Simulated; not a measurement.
Saddle point of C7H17B, closed shell (C₃H₉B ([CH3][B]([CH3])[CH3]) + C₄H₈ (C=C(C)C) → C₇H₁₇B ([CH3][B]([CH3])[CH2][C]([CH3])([CH3])[CH3]); bonds formed: B1–C5, C2–C6; bonds broken: B1–C2), PBE0-D4/def2-TZVP structure:

B1  (0.222, -0.534, -0.791)
C2  (1.313, 0.043, 0.618)
C3  (0.810, 0.217, -2.078)
C4  (0.465, -2.112, -0.658)
C5  (-1.336, -0.134, -0.496)
C6  (-0.676, 0.513, 0.612)
C7  (-0.600, 2.012, 0.546)
C8  (-0.942, -0.043, 1.981)
H9  (2.146, -0.119, -0.068)
H10  (1.483, 1.026, 1.052)
H11  (1.358, -0.715, 1.395)
H12  (0.263, -0.099, -2.973)
H13  (1.867, -0.026, -2.243)
H14  (0.741, 1.309, -2.040)
H15  (0.070, -2.545, 0.267)
H16  (1.528, -2.373, -0.710)
H17  (-0.039, -2.624, -1.485)
H18  (-1.970, -0.979, -0.246)
H19  (-1.763, 0.528, -1.244)
H20  (-0.226, 2.352, -0.419)
H21  (-1.618, 2.398, 0.662)
H22  (0.018, 2.438, 1.339)
H23  (-1.956, 0.259, 2.263)
H24  (-0.249, 0.341, 2.732)
H25  (-0.908, -1.133, 1.984)
(Å)

Energies are electronic, without zero-point energy. Barriers and step energies count from the start structure reached by relaxing down the imaginary mode; all methods use the PBE0-D4 structures, on which another method's saddle can fall below an end. Program: an electronic-structure code. Basis: def2-TZVPP, with def2-QZVPP for the basis limit. Cores are frozen in the correlated methods. B3LYP uses VWN-RPA correlation. Extrapolation: Hartree–Fock as exp(−7.88 √X), correlation as X^−2.97.

```tsv
method	barrier (kJ/mol)	step energy (kJ/mol)
SPW92	49.7	-91.0
PBE-D4	96.4	-59.6
BLYP-D4	135.5	-38.1
r2SCAN-D4	107.4	-62.7
B97M-V	122.4	-59.2
PBE0-D4	102.2	-71.7
B3LYP-D4	139.6	-48.5
r2SCAN0-D4	110.1	-71.6
BHLYP-D4	151.6	-59.0
CAM-B3LYP-D4	?	-59.5
wB97X-V	118.1	-73.8
wB97M-V	115.2	-66.1
B2PLYP	134.4	-54.8
PBE-QIDH	?	-82.0
RPA on PBE	111.5	-68.9
HF	216.0	-43.9
MP2	?	-76.3
CCSD	131.0	-67.3
CCSD(T)	114.7	-67.5
```

Problem. Fill in the withheld barriers. (An estimate is asked for; the value comes from the calculation.)

Solution. By the calculation: PBE-QIDH 99.0; MP2 94.8; CAM-B3LYP-D4 138.1 kJ/mol. Each is the energy of the saddle less that of the start structure, by the same method.

For comparison, the barrier by CCSD(T) at an estimated basis limit (MP2 extrapolated from triple and quadruple zeta, plus CCSD(T) − MP2 in triple zeta) is 116.6 kJ/mol.

T1 diagnostic: at most 0.012.

Labels in which every atom is bracketed show which atoms are joined, not bond orders.

For scale, one of the runs: CCSD(T)/def2-TZVPP, 486 basis functions, launched by `dft run in.yaml --threads 4 --pin off --events-out ev --progress --plain --max-ram 66560MiB --backend cuda --devices 0, --max-vram 37GiB`. The run took 53 s on 4 CPU threads of an AMD EPYC 7R13 and a share of one NVIDIA H100 (shared host), with 1.3 GiB of host memory at its peak.
